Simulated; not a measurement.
A set of 12 reactions (group exchange), with CCSD(T)/CBS values in kJ/mol:

| reaction | ΔE |
| --- | --- |
| `P[SiH2]CCl` + `CNC(N)=O` → `NC(=O)[SiH2]CCl` + `CNP` | 80.4 |
| `[CH3][SnH3]` + `COCOC=O` → `[CH3][SnH2][CH]=O` + `COCO` | 52.6 |
| `OB[TeH]` + `BCCl` → `BC(Cl)BO` + H₂Te | 17.6 |
| `B[Si](O)(F)[SiH3]` + `F[SiH2]Cl` → `B[SiH](F)Cl` + `O[SiH](F)[SiH3]` | -5.9 |
| `O[B-]1(O)OC=CC=[O+]1` + `CCCCl` → `O[B-]1(Cl)OC=CC=[O+]1` + `CCCO` | 37.5 |
| `C=CC(=C)Cl` + `[CH3][AlH2]` → `C=[C](Cl)[AlH][CH3]` + `C=C` | -23.2 |
| `CO[SiH](O)O` + `C=C[SiH3]` → `C=C[SiH2][SiH](O)O` + CH₃OH | 134.1 |
| `[SiH3][SiH]1BN1` + `CC(N)=O` → `N[SiH]1BN1` + `CC(=O)[SiH3]` | -7.5 |
| `[SiH3]/C=C(\[SiH3])Cl` + `CBNC` → `CNB(C)[SiH3]` + `[SiH3]/C=C/Cl` | 13.3 |
| `NB(F)[O][GeH3]` + `[SiH3]Cl` → `NB(F)[SiH2]Cl` + `[OH][GeH3]` | 141.9 |
| `[NH2][Sn]([F])([Cl])[Cl]` + `FCOC(F)F` → `[F][Sn]([F])([Cl])[Cl]` + `NC(F)OCF` | -44.9 |
| `C[SiH](S)N[SiH3]` + `C[CH2][Mg][CH3]` → `C[CH2][Mg][CH2]C` + `[SiH3]N[SiH2]S` | 74.5 |

Calculated with an electronic-structure code (gas phase, PBE0-D4/def2-TZVP geometries, no zero-point term in ΔE). CBS: MP2 limit from def2 TZ/QZ plus the TZ coupled-cluster correction, frozen cores. This one scheme is used for every species. Double bonds are as drawn, so ΔE can hold a change between cis and trans. DFT in def2-TZVPP. Elements past krypton have def2 core potentials. For Ge, Mg, Sn, Te outer-core shells are correlated without core-valence functions, which leaves a few kJ/mol of doubt a bond. Scalar relativity is left out up to krypton. Each species was taken in one conformer, which may not be the lowest.

Problem. Give the mean, mean absolute and largest difference (level minus CCSD(T)/CBS, kJ/mol) for: PBE-D4, PBE0-D4, ωB97X-V, ωB97M-V, B2PLYP, PBE, r2SCAN, SCS-MP2/def2-TZVPP, CCSD(T)/def2-TZVPP, HF/def2-QZVPP, MP2/def2-QZVPP, SCS-MP2/def2-QZVPP, HF/CBS(def2), MP2/CBS(def2). (Best estimate.)

Solution. The calculation gave: 
```
             level  mean  mean absolute  largest
            PBE-D4  -1.2            9.3     26.8
           PBE0-D4   1.7            8.4     25.5
           ωB97X-V   1.1            4.1     14.7
           ωB97M-V   1.2            3.1     10.6
            B2PLYP   1.7            3.2      9.2
               PBE  -1.4            9.2     27.1
            r2SCAN   3.8            5.4     19.3
SCS-MP2/def2-TZVPP   2.4            4.6      9.9
CCSD(T)/def2-TZVPP   1.6            2.9      7.2
     HF/def2-QZVPP   6.5            9.0     30.0
    MP2/def2-QZVPP   2.5            3.1      7.0
SCS-MP2/def2-QZVPP   1.3            4.2      9.8
      HF/CBS(def2)   6.4            9.0     30.1
     MP2/CBS(def2)   2.0            2.9      6.0
```

The largest T1 diagnostic in the set is 0.017, for `O[B-]1(O)OC=CC=[O+]1` (customary mark 0.02).

CCSD(T)/CBS is a level of theory with its own doubt, and the functionals carry their triple-zeta basis error, so these figures describe this set and don't rank the functionals.

Wall times of runs on species here (3 to 15 atoms): PBE-D4/def2-TZVPP single point (48 runs), 0.3 to 12 s each on 2 to 8 threads, plus one NVIDIA H100 GPU for 5 of the runs; B97M-V/def2-TZVPP single point (33 runs), 0.9 to 21 s each on 2 to 8 threads, plus one NVIDIA H100 GPU for one of the runs; wB97M-V/def2-TZVPP single point (48 runs), 0.95 to 23 s each on 2 to 8 threads, plus one NVIDIA H100 GPU for 5 of the runs; MP2/def2-QZVPP single point (40 runs), 3.7 to 41 s each on 2 to 8 threads, plus one NVIDIA H100 GPU for 5 of the runs; CCSD(T)/def2-QZVPP single point (8 runs), 3 s to 6.2 min each on 2 to 4 threads, plus one NVIDIA H100 GPU for 3 of the runs; PBE0-D4/def2-TZVP vibrational analysis (33 runs), 1.5 s to 5 min each on 2 to 8 threads, plus one NVIDIA H100 GPU for one of the runs. They ran on various AMD EPYC, Arm Neoverse and Intel Xeon processors (where recorded). Some hosts and some GPUs were shared, and the program was a development build.
